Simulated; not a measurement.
Reactions of `C=C[SiH2][Si](O)(O)F`.

Calculated with an electronic-structure code (gas phase, PBE0-D4/def2-TZVP geometries, no zero-point term in ΔE). CCSD(T)/CBS is the MP2 limit (def2-TZVPP, def2-QZVPP) plus CCSD(T) − MP2 in def2-TZVPP, frozen cores. This one scheme is used for every species. Functionals use def2-TZVPP. For As outer-core shells are correlated without core-valence functions, which leaves a few kJ/mol of doubt a bond. Scalar relativity is left out up to krypton. Each species was taken in one conformer, which may not be the lowest.

```csv
reaction,CCSD(T)/CBS(def2) (kJ/mol)
`C=C[SiH2][Si](O)(O)F` + H₂O → `O[Si](O)(O)F` + `C=C[SiH3]`,-125
`C=C[SiH2][Si](O)(O)F` + `C=N` → `C=C[SiH2]C=N` + `O[SiH](O)F`,?
`C=C[SiH2][Si](O)(O)F` + H₂ → `O[Si](O)(F)[SiH3]` + ethylene,-21
`C=C[SiH2][Si](O)(O)F` + silanol → `O[Si](O)(F)O[SiH3]` + `C=C[SiH3]`,-148
`C=C[SiH2][Si](O)(O)F` → `C=C[SiH2]O` + `O[Si]F`,?
`C=C[SiH2][Si](O)(O)F` + arsine → `C=C[SiH2][AsH2]` + `O[SiH](O)F`,-46
`C=C[SiH2][Si](O)(O)F` + NH₃ → `N[Si](O)(O)F` + `C=C[SiH3]`,-84
`C=C[SiH2][Si](O)(O)F` + `N[SiH2]F` → `O[Si](O)(F)N[SiH2]F` + `C=C[SiH3]`,-91
`C=C[SiH2][Si](O)(O)F` + H–F → `O[Si](O)(F)[SiH2]F` + ethylene,-117
`C=C[SiH2][Si](O)(O)F` + `F[SiH2]N[SiH](F)F` → `O[Si](O)(F)N[SiH2]F` + `C=C[SiH2][SiH](F)F`,?
```

Task: Fill in the missing values. (An estimate is asked.)

Result: The calculation gave: `C=C[SiH2][Si](O)(O)F` + `C=N` → `C=C[SiH2]C=N` + `O[SiH](O)F`: -1.8 kJ/mol; `C=C[SiH2][Si](O)(O)F` → `C=C[SiH2]O` + `O[Si]F`: +155.7 kJ/mol; `C=C[SiH2][Si](O)(O)F` + `F[SiH2]N[SiH](F)F` → `O[Si](O)(F)N[SiH2]F` + `C=C[SiH2][SiH](F)F`: +3.0 kJ/mol.

Largest T1 diagnostic: 0.015, for `O[Si]F`.

Wall-clock times of runs on species here (2 to 14 atoms): PBE0-D4/def2-TZVPP single point (24 runs), 0.05 to 12 s each on 2 to 4 threads, plus one NVIDIA H100 GPU for 3 of the runs; PBE0-D4/def2-TZVP vibrational analysis (19 runs), 0.15 s to 4.1 min each on 2 to 4 threads. They ran on various AMD EPYC, Arm Neoverse and Intel Xeon processors (where recorded). Some hosts and some GPUs were shared, and the program was a development build.
